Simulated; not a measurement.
Reaction (substitution at a C–C bond): `C=CC(=O)OC` + `BNC` → `BN(C)C=C` + `COC=O`

Computed with an electronic-structure code on PBE0-D4/def2-TZVP structures; ΔE is electronic, products minus reactants. CBS: MP2 limit from def2 TZ/QZ plus the TZ coupled-cluster correction, frozen cores. DFT in def2-TZVPP. B3LYP here is the variant with VWN-RPA as its local correlation; programs differ in this. Each species was taken in one conformer, which may not be the lowest.

```csv
level,ΔE (kcal/mol)
B3LYP-D4,5.9
MP2/def2-QZVPP,5.1
```

Q: What does CCSD(T)/CBS give? (Estimate.)

A: the program gave: +6.1 kcal/mol. The listed levels differ from it by -0.2, -1.0 kcal/mol.

Largest T1 diagnostic among the species: 0.015.

Leaving LDA and LC-ωPBE aside and taking each functional with its dispersion term where it has one, the values, not all of them listed here, spread over 2.0 kcal/mol, from revPBE-D4 to B97M-V. LDA lies −1.6 kcal/mol from PBE without D4. The D4 term adds −0.9 kcal/mol with B3LYP and −0.5 kcal/mol with PBE0; it sums over pairs of atoms, weighted by their polarisabilities, and B3LYP, whose exchange is more repulsive, gets the larger term.

CCSD(T)/CBS has its own doubt, a few kJ/mol and more with outer-core shells, so smaller differences from it don't rank the levels.

Wall times of runs on species here (8 to 13 atoms): LC-wPBE/def2-TZVPP single point, 0.85 s on 4 threads; PBE0-D4/def2-TZVP vibrational analysis (4 runs), 28 s to 2.8 min each on 2 to 4 threads. They ran on Arm Neoverse V2 or Intel Xeon Platinum 8488C (where recorded). Some hosts were shared, and the program was a development build.
